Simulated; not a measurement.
Results of a calculation; reference values are marked as such.
Polarisability of neutral helium, [He], at imaginary frequency. Level of theory: non-relativistic Kohn-Sham, exchange-only LDA, spin-polarised, spherical densities, point nucleus (a radial shooting solver on a logarithmic mesh with Libxc functionals). Response by self-consistent Sternheimer equations with the Hartree and adiabatic exchange-only LDA kernel.

| w (hartree) | alpha1(iw) (bohr^3) | alpha2(iw) (bohr^5) |
|---|---|---|
| 0.00266 | 1.765 | 4.088 |
| 0.0143 | 1.765 | 4.087 |
| 0.0360 | 1.761 | 4.081 |
| 0.0697 | 1.751 | 4.063 |
| 0.118 | 1.726 | 4.017 |
| 0.186 | 1.673 | 3.918 |
| 0.280 | 1.572 | 3.725 |
| 0.413 | 1.401 | 3.388 |
| 0.605 | 1.153 | 2.869 |
| 0.892 | 0.8504 | 2.185 |
| 1.35 | 0.5449 | 1.442 |
| 2.12 | 0.2929 | 0.7901 |
| 3.59 | 0.1250 | 0.3392 |
| 6.94 | 0.03805 | 0.1026 |
| 17.5 | 0.006366 | 0.01701 |

Static values: alpha1 = 1.765 bohr^3 (0.2616 angstrom^3; uncoupled 1.946), alpha2 = 4.088 bohr^5, alpha3 = 23.07 bohr^7. C6 = 2.027, C8 = 24.80, triple-dipole C9 = 2.601 atomic units. One-pole (London) frequency 4 C6 / (3 alpha1^2) = 0.867 hartree, against 0.517 for minus the highest occupied eigenvalue. The dipole shielding factor is 1.000, as the force sum rule N/Z = 1.000 demands. Recommended static value: 1.38375 bohr^3 (Schwerdtfeger and Nagle, 2023 table).

Cost: the calculation behind this took 0.08 s of wall time on one thread (processor not recorded).
